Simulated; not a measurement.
Two members of one family (Series W(O)2X2), computed with an electronic-structure code in the gas phase; def2 core potentials for W, no spin–orbit coupling. The two geometries come from different levels. Names give formal oxidation states. The structures are stationary points that may keep the symmetry of their start.

First: WO2(CH3)2 (singlet, charge 0, PBE0-D4/def2-SVP geometry).

```xyz
11

W     0.0435    0.4233   -0.6610
O     0.3009    2.1054   -0.7299
O    -0.1067   -0.2040   -2.2365
C    -1.7573    0.0657    0.3727
H    -2.6201    0.5515   -0.1105
H    -1.6771    0.4585    1.4021
H    -1.9548   -1.0203    0.4114
C     1.7158   -0.4702    0.2586
H     1.5626   -1.5620    0.3221
H     1.8460   -0.0590    1.2748
H     2.6471   -0.2890   -0.3039
```

| level | HOMO (eV) | LUMO (eV) | gap (eV) |
| --- | --- | --- | --- |
| LDA (SPW92)/def2-TZVP | -7.45 | -3.41 | 4.04 |
| PBE0-D4/def2-SVP | -8.63 | -2.33 | 6.29 |
| PBE0-D4/def2-TZVP | -8.69 | -2.38 | 6.30 |
| PBE0-D4/def2-TZVPD | -8.70 | -2.40 | 6.30 |
| LC-ωPBE/def2-TZVP | -11.52 | -0.16 | 11.36 |

Metal–donor distances: 2 × O 1.70 Å, 2 × C 2.11 Å.

Second: WO2(SMe)2 (singlet, charge 0, r2SCAN-D4/def2-SVP geometry).

```xyz
13

W    -1.2728   -0.2902    1.0659
O    -2.4316   -0.7393    2.2500
O    -1.8807    0.8763   -0.0464
S    -0.7184   -2.1969   -0.1644
C    -0.1196   -1.4537   -1.7370
H    -0.8894   -0.7979   -2.1659
H     0.0802   -2.2911   -2.4185
H     0.8119   -0.8917   -1.5827
S     0.5359    0.6718    2.1876
C     1.3423    1.6291    0.8407
H     1.9059    0.9615    0.1754
H     2.0408    2.3232    1.3262
H     0.5954    2.1988    0.2691
```

Estimate the same table for the second.


```csv
level,HOMO (eV),LUMO (eV),gap (eV)
LDA (SPW92)/def2-TZVP,-6.48,-3.30,3.18
PBE0-D4/def2-SVP,-7.52,-2.41,5.12
PBE0-D4/def2-TZVP,-7.48,-2.47,5.02
PBE0-D4/def2-TZVPD,-7.49,-2.50,5.00
LC-ωPBE/def2-TZVP,-10.04,-0.50,9.54
```

Metal–donor distances: 2 × O 1.72 Å, 2 × S 2.34 Å.

Timing: 19 timed runs behind this (inputs of 11 to 13 atoms) took 0.65 s to 2.9 min of wall time each (median 5.5 s), on 2 to 4 threads of AMD EPYC 7R13 or Intel Xeon 6975P-C, plus one NVIDIA H100 GPU for 8 of the runs. For example: PBE0-D4/def2-SVP single point (2 runs, 11 to 13 atoms), 0.75 to 4.4 s each on 2 to 4 threads; r2SCAN-D4/def2-SVP relaxation (13 atoms), 2.9 min on 2 threads. The times give a sense of scale, and aren't a controlled comparison. The hosts and some GPUs were shared, so the times are rough. The program was a development build.
